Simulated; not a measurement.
Values are calculated unless marked as measured or tabulated.
Cm79+, configuration [Ne] 3s2 3p5 (the NIST ground configuration). Code: a radial shooting solver on a logarithmic mesh with Libxc functionals. Model: scalar-relativistic Kohn-Sham, SCAN, spin-polarised, spherical densities, finite nucleus; open shells are filled with parallel spins first (spin-orbit coupling, left out, can overturn this in heavy ions); meta-GGA in the generalised Kohn-Sham scheme; Fermi nuclear charge, rms radius 5.8153 fm.

Unscreened Slater integrals over Kohn-Sham orbitals (cm^-1). They are taken over the spin-up orbitals.

integral     value
F0(3p,3p)  1479400
F2(3p,3p)   734330
F0(3p,3s)  1489700
G1(3p,3s)   968620
F0(3p,2p)  1961400
F2(3p,2p)   509290
G0(3p,2p)   207620
G2(3p,2p)   229610
F0(3s,3s)  1504000
F0(3s,2p)  1959300
G1(3s,2p)   210910
F0(2p,2p)  3996300
F2(2p,2p)  1874500

Derived for the open shells (J is the average intra-shell exchange parameter used in DFT+U). 3p: J = F2/5 = 146900 cm^-1.

Timing: the run behind this took 0.12 s (wall time) on one thread (processor not recorded).
